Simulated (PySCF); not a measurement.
Method: TPSSh-D3(BJ)/def2-TZVP (PySCF). Isolated molecules, 0 K electronic values unless said otherwise. One relaxed conformer stands for a flexible species; it need not be the lowest. Delta-SCF ions had no search for a lower state. Excitations are Tamm–Dancoff values on a coarser integration grid. The basis has no diffuse functions, so Rydberg states are missing or too high.

Reference species (SMILES): `C[SiH2][SiH2]C` (C–Si–Si–C torsion 180°) (neutral, multiplicity 1).

```
Quantity                                  Value
--------------------------------------  -------
T1 excitation (TDA)                     5.81 eV
vertical ionisation energy (Delta-SCF)  9.55 eV
```

Changed species: `C(C[SiH3])[SiH3]` (Si–C–C–Si torsion 180°).

### Question
What does the change do to the T1 excitation (TDA) and vertical ionisation energy (Delta-SCF)?

### Answer
the T1 excitation (TDA) increases by 0.94 eV, to 6.75 eV; the vertical ionisation energy (Delta-SCF) rises by 0.19 eV, to 9.74 eV.
